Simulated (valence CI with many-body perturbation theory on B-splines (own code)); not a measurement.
**Db XC: what each term of the Hamiltonian does**

Calculated by configuration interaction combined with many-body perturbation theory (CI+MBPT): six valence electrons over a frozen Dirac-Fock core [Ne], a basis of 9 s, 9 p, 8 d, 6 f, 3 g, 1 h functions for each j, with the one-electron correlation potential Σ1 (screened to all orders), the two-electron term Σ2, the three-electron term Σ3, Breit, model QED; selected single and double excitations, second order for the rest, scaled by the run's own slope (own B-spline code, finite nucleus).

The last digits are not significant, and no measured levels were compared; by estimate large intervals hold to a few tenths of a per cent, small ones and those within an open d or f shell to about a per cent. Among the levels kept, up to 1500 cm⁻¹ of a level comes from second order outside the variational space, and about a tenth of that is noise between levels of different J, which matters for small intervals.

Each rung adds one term. CI alone is the Dirac-Coulomb CI over the frozen core; QED comes last and gives the full result, which names the levels. Energies are above (3s^2 3p1/2^2 3p3/2^2) J=2 on the same rung, in eV.

Levels are named by their leading jj configuration (3d3/2^4 stands for four electrons in 3d with j = 3/2), which in mixed levels can hold well under half, so a name can repeat and another be missing.

| Level | CI alone | + Σ1 | + Σ2 | + Σ3 | + Breit | Full |
| --- | --- | --- | --- | --- | --- | --- |
| (3s^2 3p1/2^2 3p3/2^2) J=0 | 29.7 | 29.7 | 29.7 | 29.6 | 31.5 | 31.5 |
| (3s^2 3p1/2^2 3p3/2 3d3/2) J=2 | 378.1 | 377.7 | 377.2 | 376.8 | 376.9 | 372.2 |
| (3s^2 3p1/2^2 3p3/2 3d3/2) J=3 | 393.5 | 393.1 | 392.6 | 392.2 | 390.6 | 386.0 |
| (3s^2 3p1/2^2 3p3/2 3d3/2) J=1 | 392.4 | 392.0 | 391.4 | 391.0 | 391.5 | 386.9 |
| (3s^2 3p1/2^2 3p3/2 3d3/2) J=0 | 390.9 | 390.5 | 390.1 | 389.7 | 392.2 | 387.5 |
| (3s^2 3p1/2^2 3d3/2^2) J=2 | 772.6 | 771.8 | 770.9 | 769.9 | 770.2 | 760.9 |
| (3s^2 3p1/2^2 3p3/2 3d5/2) J=4 | 792.5 | 792.5 | 792.1 | 791.6 | 782.4 | 778.6 |
| (3s^2 3p1/2^2 3p3/2 3d5/2) J=2 | 806.4 | 806.4 | 805.8 | 805.2 | 797.4 | 793.6 |
| (3s^2 3p1/2^2 3d3/2^2) J=0 | 810.7 | 809.9 | 809.0 | 808.0 | 811.7 | 802.4 |
| (3s^2 3p1/2^2 3p3/2 3d5/2) J=3 | 833.8 | 833.8 | 833.0 | 832.2 | 823.6 | 819.9 |
| (3s^2 3p1/2^2 3p3/2 3d5/2) J=1 | 850.5 | 850.5 | 849.8 | 848.9 | 842.8 | 839.1 |
| (3s^2 3p1/2^2 3d3/2 3d5/2) J=3 | 1196.2 | 1195.8 | 1194.7 | 1193.6 | 1185.4 | 1177.0 |
| (3s^2 3p1/2^2 3d3/2 3d5/2) J=2 | 1212.6 | 1212.2 | 1211.1 | 1209.9 | 1202.3 | 1193.9 |
| (3s^2 3p1/2^2 3d3/2 3d5/2) J=4 | 1221.0 | 1220.6 | 1219.6 | 1218.4 | 1207.4 | 1199.0 |
| (3s^2 3p1/2^2 3d3/2 3d5/2) J=1 | 1219.7 | 1219.3 | 1218.2 | 1217.1 | 1212.4 | 1204.0 |
| (3s^2 3p1/2^2 3d5/2^2) J=4 | 1633.0 | 1633.0 | 1631.8 | 1630.5 | 1613.2 | 1605.7 |
| (3s^2 3p1/2^2 3d5/2^2) J=2 | 1646.5 | 1646.5 | 1645.3 | 1644.0 | 1629.4 | 1621.9 |
| (3s^2 3p1/2^2 3d5/2^2) J=0 | 1683.1 | 1683.1 | 1682.1 | 1680.7 | 1669.8 | 1662.3 |
| (3s^2 3p1/2 3p3/2^3) J=1 | 2075.0 | 2075.6 | 2076.2 | 2076.1 | 2054.3 | 2054.3 |

Question: How does the ionisation energy move along the ladder, and which term matters most?

Answer: CI alone 13715, + Σ1 13716, + Σ2 13716, + Σ3 13715, + Breit 13699, + QED 13695 eV. The largest step is Breit, -16 eV. NIST lists 13700 ± 300 eV (theoretical).

The calculation behind this needed 5.5 min (wall time) on one thread of Intel Xeon at 2.3 GHz. The host was shared with other jobs, which can slow a run.
